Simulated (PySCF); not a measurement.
# One molecule, a ladder of functionals, a line

Molecule: SMILES CC#C[SiH2]P, C₃H₇PSi.

Cartesian coordinates in Å; atom numbers follow the order of the lines, from 1:
```xyz
12

C     2.509    0.392   -0.284
C     1.148    0.082    0.110
C     0.004   -0.180    0.444
Si   -1.722   -0.551    0.904
P    -3.230    0.241   -0.590
H     2.524    1.025   -1.185
H     3.037    0.932    0.518
H     3.075   -0.526   -0.503
H    -1.915   -2.029    0.995
H    -2.038    0.061    2.228
H    -2.504   -0.261   -1.714
H    -2.613    1.528   -0.654
```

GIAO shieldings (ppm, equivalent atoms averaged) in PySCF 2.14.0 with density-fitted response routines on the PBE0-D3(BJ)/def2-SVP geometry, basis pcSseg-2, gas phase, non-relativistic:

| functional | exact exchange (%) | σ(C2) | σ(C3) | σ(C1) | σ(Si4) |
| --- | --- | --- | --- | --- | --- |
| BLYP | 0 | 59.6 | 93.1 | 169.2 | 388.9 |
| BP86 | 0 | 62.4 | 96.7 | 172.8 | 400.3 |
| PBE | 0 | 62.1 | 96.3 | 173.4 | 402.3 |
| B3LYP | 20 | 61.7 | 96.1 | 173.7 | 399.8 |
| PBE0 | 25 | 64.7 | 100.0 | 178.3 | 415.3 |
| mPW1PW91 | 25 | 64.3 | 99.6 | 177.4 | 413.3 |
| HF | 100 | 70.7 | 109.0 | 186.8 | 448.1 |

**Question.** Fit each shielding as a line in the percentage of exact exchange.

**Answer.** σ(C2) = 61.4 + 0.09 x (rms 1.1 ppm); σ(C3) = 95.3 + 0.14 x (rms 1.4 ppm); σ(C1) = 172.3 + 0.15 x (rms 1.7 ppm); σ(Si4) = 397.2 + 0.51 x (rms 5.4 ppm). The functionals also differ in their semilocal parts, which the line can't hold; Hartree–Fock has no correlation at all.

**Question.** What does the line predict for BHandHLYP (50 %), and what does the run give?

**Answer.** σ(C2): 65.9 predicted, 64.9 computed; σ(C3): 102.3 predicted, 100.4 computed; σ(C1): 179.8 predicted, 179.2 computed; σ(Si4): 422.7 predicted, 416.4 computed ppm.

Cost: 8 timed runs behind this (inputs of 12 atoms) took 43 to 76 s of wall time each (median 67 s), on one thread of Arm Neoverse N1. Of these: HF/pcSseg-2 NMR shielding, 43 s; BHandHLYP/pcSseg-2 NMR shielding, 61 s; mPW1PW91/pcSseg-2 NMR shielding, 66 s; PBE0/pcSseg-2 NMR shielding, 69 s; PBE/pcSseg-2 NMR shielding, 74 s; BLYP/pcSseg-2 NMR shielding, 76 s. Each time covers all that its run computed. The hosts were shared, so the times are rough.
